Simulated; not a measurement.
Results of a calculation; reference values are marked as such.
Neutral moscovium, configuration [Rn] 5f14 6d10 7s1 7p4 (a chosen configuration; the ground configuration is not known).

Level of theory: scalar-relativistic Kohn-Sham, PW91, spin-polarised, spherical densities, finite nucleus; open shells are filled with parallel spins first (spin-orbit coupling, left out, can overturn this in heavy ions); Fermi nuclear charge, rms radius 6.1 fm (estimated from 0.836 A^(1/3) + 0.57 fm) (a radial shooting solver on a logarithmic mesh with Libxc functionals).

Energy parts (hartree):
| part | energy |
|---|---|
| total | -50429.2384 |
| kinetic | 68433.3317 |
| electron-nucleus | -135886.5933 |
| Hartree | 17745.6742 |
| exchange-correlation | -721.6511 |

Orbitals (lengths in bohr, moments of r in powers of bohr; <r^-3> diverges for s and p1/2; r(max) is where P^2 peaks):
| orbital | occ. | eigenvalue (hartree) | r(max) | <r^-3> | <r^2> |
|---|---|---|---|---|---|
| 1s up | 1 | -7602.262 | 0.004877 | - | 0.0001275 |
| 1s down | 1 | -7602.260 | 0.004877 | - | 0.0001275 |
| 2s up | 1 | -1569.175 | 0.03246 | - | 0.001846 |
| 2s down | 1 | -1569.174 | 0.03246 | - | 0.001846 |
| 2p up | 3 | -1154.822 | 0.03070 | 132400 | 0.001988 |
| 2p down | 3 | -1154.821 | 0.03070 | 132400 | 0.001988 |
| 3s up | 1 | -423.5953 | 0.09458 | - | 0.01210 |
| 3s down | 1 | -423.5944 | 0.09458 | - | 0.01210 |
| 3p up | 3 | -313.5039 | 0.1042 | 35280 | 0.01490 |
| 3p down | 3 | -313.5030 | 0.1042 | 35280 | 0.01490 |
| 3d up | 5 | -250.4307 | 0.08664 | 2964 | 0.01282 |
| 3d down | 5 | -250.4299 | 0.08664 | 2964 | 0.01282 |
| 4s up | 1 | -122.8820 | 0.2100 | - | 0.05397 |
| 4s down | 1 | -122.8808 | 0.2100 | - | 0.05397 |
| 4p up | 3 | -87.31131 | 0.2376 | 10360 | 0.06975 |
| 4p down | 3 | -87.30998 | 0.2376 | 10360 | 0.06975 |
| 4d up | 5 | -63.34941 | 0.2407 | 824.2 | 0.07538 |
| 4d down | 5 | -63.34800 | 0.2407 | 824.3 | 0.07538 |
| 4f up | 7 | -41.61662 | 0.2023 | 193.5 | 0.06765 |
| 4f down | 7 | -41.61529 | 0.2023 | 193.5 | 0.06765 |
| 5s up | 1 | -32.94595 | 0.4170 | - | 0.2060 |
| 5s down | 1 | -32.94394 | 0.4170 | - | 0.2060 |
| 5p up | 3 | -21.02314 | 0.4818 | 3024 | 0.2808 |
| 5p down | 3 | -21.02102 | 0.4818 | 3024 | 0.2808 |
| 5d up | 5 | -12.20168 | 0.5289 | 214.6 | 0.3576 |
| 5d down | 5 | -12.19889 | 0.5289 | 214.6 | 0.3576 |
| 5f up | 7 | -4.19621 | 0.5767 | 38.19 | 0.4972 |
| 5f down | 7 | -4.19264 | 0.5766 | 38.20 | 0.4969 |
| 6s up | 1 | -6.56810 | 0.8167 | - | 0.8258 |
| 6s down | 1 | -6.56315 | 0.8168 | - | 0.8254 |
| 6p up | 3 | -3.23842 | 0.9939 | 650.8 | 1.295 |
| 6p down | 3 | -3.23100 | 0.9938 | 652.8 | 1.290 |
| 6d up | 5 | -0.87906 | 1.252 | 29.86 | 2.451 |
| 6d down | 5 | -0.85496 | 1.247 | 30.62 | 2.395 |
| 7s up | 1 | -0.75348 | 1.802 | - | 4.642 |
| 7s down | 0 | -0.70187 | 1.787 | - | 4.586 |
| 7p up | 3 | -0.20656 | 2.576 | 60.22 | 10.91 |
| 7p down | 1 | -0.15246 | 2.597 | 55.94 | 12.04 |

The highest occupied level is 7p down at -4.149 eV. The configuration is held as typed, so some empty levels lie below it. The electron density at the nucleus is 5.385e+07 e/bohr^3 (large components only). The density falls to 0.001 e/bohr^3 at r = 4.97 bohr. Summed over all electrons, <r^2> = 98.18 bohr^2, which gives a Langevin (diamagnetic) susceptibility term of -77.8 x 10^-6 cm^3/mol. The spin density at the nucleus is 3404 e/bohr^3 (1s 7, 2s 5, 3s 2, 4s 0, 5s 2, 6s 0, 7s 3387). Spin moment in Bohr magnetons: 3.

Time and hardware: the run behind this took 0.4 s on one thread (processor not recorded).
